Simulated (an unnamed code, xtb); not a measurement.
Final energies of Zn(OH) (drawn as [OH][Zn]), multiplicity 2 in kcal/mol relative to the start "every atom displaced at random, sigma 0.20 A", each level at its own relaxed geometry (xtb for GFN2-xTB, else the unnamed code in def2-TZVP; correlated levels with the program's default frozen cores; the unnamed code runs unrestricted). A star marks a level that ends at another structure (bonds, symmetry or shape) than CCSD(T). An optimiser finds the nearest stationary point, so a lower structure may exist.

GFN2-xTB has no spin polarisation.

The structure taken as zero, at frozen-core CCSD(T)/def2-TZVP:

```xyz
3

Zn    -0.9521    -0.7627    -0.6448
O      0.4583    -0.0990     0.2838
H      0.4937     0.8617     0.3610
```
Charge 0, spin multiplicity 2.

Some of these ends are very flat (a mode under 20 cm⁻¹), so their symmetry is not resolved and earns no star.

```tsv
start	ends at CCSD(T) as	GFN2-xTB	HF	MP2	CCSD(T)
every atom displaced at random, sigma 0.20 A	same bonds (Cs)	0.0	0.0	0.0	0.0
bond Zn1-O2 stretched by 0.9 A	same bonds (Cs); against the zero: nearly the same geometry	0.0	25.7*	0.0	0.0
```

* bond Zn1-O2 stretched by 0.9 A, HF: separated HO + Zn (closest contact Zn···H 4.5 Å) (Cs).

Frozen core orbitals: 6, fewer than the noble-gas cores hold. The multiplicity was held at 2; other spin states were not compared, and one may lie lower.
